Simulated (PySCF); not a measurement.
# Ionisation energy of Fm⁷¹⁺ by level of theory

Fm⁷¹⁺ [Ar] 3d10 4s1 (2S) → Fm⁷²⁺ [Ar] 3d10 (1S), as a difference of total energies. All numbers are calculated (PySCF 2.14, the spin-free X2C one-electron Hamiltonian (Gaussian nucleus), in an even-tempered Gaussian basis (17 s from 13 bohr⁻², ratio 2.5; 14 p from 17 bohr⁻², ratio 2.5; 7 d from 30 bohr⁻², ratio 2.5; 4 f from 73 bohr⁻², ratio 2.7; 4 g from 110 bohr⁻², ratio 2.7)). Correlated levels: outer shells: [Ne] frozen; virtual orbitals above 40 to 60 times the deepest correlated orbital energy dropped. The calculations carry no spin-orbit coupling.

| method | ionisation energy (eV) |
| --- | --- |
| UHF | 5850.9 |
| LDA | 5862.0 |
| PBE | 5864.8 |
| PBE0 | 5861.5 |
| r2SCAN | 5855.2 |
| M06-L | 5851.0 |
| PW91 | 5865.5 |
| MP2 (outer shells) | 5852.6 |
| SCS-MP2 (outer shells) | 5852.2 |

Breit and QED terms and the two-electron picture change are absent.

For comparison: 5860 ± 60 eV (theoretical estimate listed by NIST; NIST Atomic Spectra Database, ionization energies).
